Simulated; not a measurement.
A geometry optimisation was started from the structure below. SnI2 (intended: SMILES [I][Sn][I]), positions of Sn1 and I3 exchanged.

```xyz
3

Sn    -1.0996     1.8489    -0.5626
I      1.0673    -1.8684    -0.5638
I      0.0324     0.0195     1.1265
```
Charge 0, spin multiplicity 1.

Q: Where does a relaxation with PBE-D3(BJ)/def2-TZVP with def2 ECPs, restricted take it?

A: After 6 energy evaluations the energy has fallen by 14.3 kcal/mol and it keeps the bonding that the shown geometry already has, which is not the intended one. The end point (Cs): minimum.

Final geometry:
```xyz
3

Sn    -1.2813     2.1759    -0.3334
I      1.3422    -2.3363    -0.5080
I     -0.0608     0.1605     0.8415
```

Another start of this set ends 51.9 kcal/mol lower at this level (the intended structure, SMILES [I][Sn][I]; C2v). Bonds are judged by distance (1.2 times the sum of covalent radii, 1.32 for bridging hydrogen, 1.5 where pieces are held stiffly; atoms across a flat four-ring of two O, N, S or halogen bridges, and doubly bridged s-block atoms, are not joined).
